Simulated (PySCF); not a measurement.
**Nuclear quadrupole coupling in Ag(CO)Me**

Compound: Ag(CO)Me, C2H3AgO (singlet state).
Cartesian coordinates in Å at the PBE0-D3(BJ)/def2-SVP level; atoms count from 1:
```
atom  x, y, z in Å
Ag1   -0.0180    0.0190    0.6091
C2    -0.0647    0.0794    2.6539
O3    -0.0857    0.1110    3.7805
C4     0.0346   -0.0434   -1.4648
H5    -0.9832   -0.0226   -1.8866
H6     0.5295   -0.9617   -1.8200
H7     0.5875    0.8184   -1.8720
```

Field gradients from the PBE0/pcSseg-1 (def2-TZVP on Ag) density (PySCF, non-relativistic but for the core potentials past Kr), principal values in atomic units, ordered |Vxx| ≤ |Vyy| ≤ |Vzz|:

```csv
atom,Vxx,Vyy,Vzz
O3,0.2929,0.2929,-0.5859
```

Q: Find the asymmetry η = (Vxx − Vyy)/Vzz and the couplings χ = eQV/h (234.96 MHz × Q in barn × V in au), with Q(17O) = −0.0256 b.

A: 
```tsv
atom	environment	nucleus	η	χzz (MHz)	χxx (MHz)	χyy (MHz)
O3	oxygen bonded to C	17O	0.00	3.524	-1.762	-1.762
```

The gradient is axial or nearly so (η below 0.05) at O3. The tensor is traceless: Vxx + Vyy + Vzz = 0.

Q: What is Vzz at O3 in SI units (1 au = 9.71736 × 10²¹ V/m²)?

A: -0.5859 au = -5.693 × 10²¹ V/m².

Q: What couplings would deuterons (Q(2H) = 0.00286 b) have in place of the hydrogens, at this geometry?

A: 
```csv
atom,bonded to,bond length (Å),Vzz (au),η,χzz (kHz)
H5,C4,1.102,0.3049,0.05,205
H6,C4,1.102,0.3049,0.05,205
H7,C4,1.102,0.3049,0.05,205
```

Isolated species at its PBE0-D3(BJ)/def2-SVP geometry, gas phase. Atoms past krypton carry effective core potentials; spin–orbit coupling is left out. These gradients aren't converged with respect to the basis.

Run time: the PBE0/pcSseg-1 Ag:def2-TZVP NMR shielding run behind this (7 atoms in its input) took 6.2 s of wall time on one thread (processor not recorded).
